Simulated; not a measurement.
Species: neutral fermium. Configuration: [Rn] 5f11 6d1 7s2 (not the ground configuration).

Method: scalar-relativistic Kohn-Sham, r2SCAN, spin-polarised, spherical densities, finite nucleus; open shells are filled with parallel spins first (spin-orbit coupling, left out, can overturn this in heavy ions); meta-GGA in the generalised Kohn-Sham scheme; Fermi nuclear charge, rms radius 5.89 fm (estimated from 0.836 A^(1/3) + 0.57 fm); computed with a radial shooting solver on a logarithmic mesh with Libxc functionals.

Energy parts (hartree):
| part | energy |
|---|---|
| total | -34696.7164 |
| kinetic | 42396.5091 |
| electron-nucleus | -89289.0139 |
| Hartree | 12746.0403 |
| exchange-correlation | -550.2519 |

Orbitals (lengths in bohr, moments of r in powers of bohr; r(90%) holds 90 % of the orbital's charge):
orbital	occ.	eigenvalue (hartree)	r(90%)	<r>
1s up	1	-5244.735	0.0225	0.01200
1s down	1	-5244.735	0.0225	0.01200
2s up	1	-1015.083	0.0790	0.05031
2s down	1	-1015.082	0.0790	0.05031
2p up	3	-815.8795	0.0789	0.04811
2p down	3	-815.8787	0.0789	0.04811
3s up	1	-263.7057	0.191	0.1301
3s down	1	-263.6822	0.191	0.1300
3p up	3	-209.2973	0.204	0.1363
3p down	3	-209.2722	0.204	0.1363
3d up	5	-167.9188	0.193	0.1247
3d down	5	-167.8992	0.193	0.1247
4s up	1	-70.78469	0.399	0.2792
4s down	1	-70.77387	0.399	0.2793
4p up	3	-53.02552	0.439	0.3043
4p down	3	-53.01922	0.439	0.3044
4d up	5	-37.17965	0.464	0.3147
4d down	5	-37.17123	0.464	0.3147
4f up	7	-21.18490	0.467	0.3047
4f down	7	-21.16568	0.467	0.3047
5s up	1	-16.46231	0.801	0.5691
5s down	1	-16.39937	0.800	0.5681
5p up	3	-10.81100	0.914	0.6444
5p down	3	-10.72519	0.913	0.6433
5d up	5	-5.37494	1.08	0.7426
5d down	5	-5.27521	1.08	0.7419
5f up	7	-0.40424	1.70	1.068
5f down	4	-0.31041	1.73	1.083
6s up	1	-2.43872	1.77	1.244
6s down	1	-2.36201	1.78	1.250
6p up	3	-1.09476	2.28	1.571
6p down	3	-1.03715	2.29	1.580
6d up	1	-0.06836	5.09	3.096
6d down	0	-0.03271	5.35	3.235
7s up	1	-0.19111	5.30	3.600
7s down	1	-0.16799	5.58	3.765

The highest occupied level is 6d up at -1.860 eV. The density falls to 0.001 e/bohr^3 at r = 5.12 bohr. The spin density at the nucleus is 13.49 e/bohr^3 (1s 0.25, 2s -2.24, 3s -26.05, 4s 34.66, 5s -92.00, 6s 61.58, 7s 37.28). Spin moment in Bohr magnetons: 4. The electron density at the nucleus is 1.368e+07 e/bohr^3 (large components only). Summed over all electrons, <r^2> = 92.10 bohr^2, which gives a Langevin (diamagnetic) susceptibility term of -72.9 x 10^-6 cm^3/mol.

Timing: the calculation behind this took 0.29 s (wall time) on one thread (processor not recorded).
